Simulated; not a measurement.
All-electron atom: Zr in [Kr] 4d2 6s2 (not the ground configuration). Calculated with a radial shooting solver on a logarithmic mesh with Libxc functionals: Dirac Kohn-Sham, PBEsol, spin-unpolarised, spherical densities, point nucleus; open shells fill j = l - 1/2 first.

Normalised radial functions P(r) = r R(r) (large component), r in bohr:

r,4s1/2,5s1/2
0.002013,0.0560,0.0204
0.003227,0.0835,0.0304
0.005173,0.1205,0.0439
0.008228,0.1638,0.0596
0.01319,0.2033,0.0740
0.02115,0.2084,0.0758
0.0339,0.1289,0.0468
0.05436,-0.0728,-0.0267
0.08714,-0.3125,-0.1138
0.1397,-0.2884,-0.1039
0.2222,0.1951,0.0735
0.3562,0.5568,0.1980
0.5711,-0.0793,-0.0529
0.9156,-0.9717,-0.3255
1.468,-0.8211,0.0118
2.353,-0.2232,0.5652
3.773,-0.0159,0.5303
6,-0.0002,0.1813
9.619,0.0000,0.0181
15.42,0.0000,0.0002
24.72,0.0000,0.0000

4s1/2: eigenvalue -61.016 eV, 3 radial nodes at r = 0.0471, 0.191, 0.551 bohr, <r> = 1.21 bohr, 90 % of the charge inside 1.77 bohr. 5s1/2 (empty): eigenvalue -8.625 eV, 4 radial nodes at r = 0.0471, 0.190, 0.535, 1.45 bohr, <r> = 3.31 bohr, 90 % of the charge inside 4.87 bohr.

The run behind this needed 0.12 s of wall time on one thread (processor not recorded).
